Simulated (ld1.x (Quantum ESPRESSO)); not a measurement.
## caesium: PAW pseudisation with PBE, scalar-relativistic reference atom.

Cs (Z = 55), PAW, made with ld1.x (Quantum ESPRESSO) 7.5 (PBE, scalar-relativistic). Core [Kr] 4d10, reference 5s2 5p6 5d0 6s1 6p0. Waves: 5s (bound): rcut 2.35, rcutus 2.50 bohr; 6s (bound): rcut 2.35, rcutus 2.50 bohr; 5p (bound): rcut 3.10, rcutus 3.85 bohr; 6p (bound, empty): rcut 3.10, rcutus 3.85 bohr; 5d (bound, empty): rcut 3.75, rcutus 4.75 bohr; 5d channel at 5.3 Ry: rcut 3.75, rcutus 4.75 bohr. Local part: all-electron potential smoothed inside 3.00 bohr (lloc = -1). Core correction: Bessel-smoothed model core inside 1.35 bohr. Augmentation charge: PSQ, radius 2.05 bohr.

Question: Does this generation succeed?

Answer: No. ld1.x (Quantum ESPRESSO) 7.5 stopped with "new_paw_hamiltonian: negative rho": the spherical valence density built from the smooth waves and the augmentation charge turned negative at some radius.

Time and hardware: the calculation behind this lasted 0.15 s of wall time on one thread (processor not recorded).
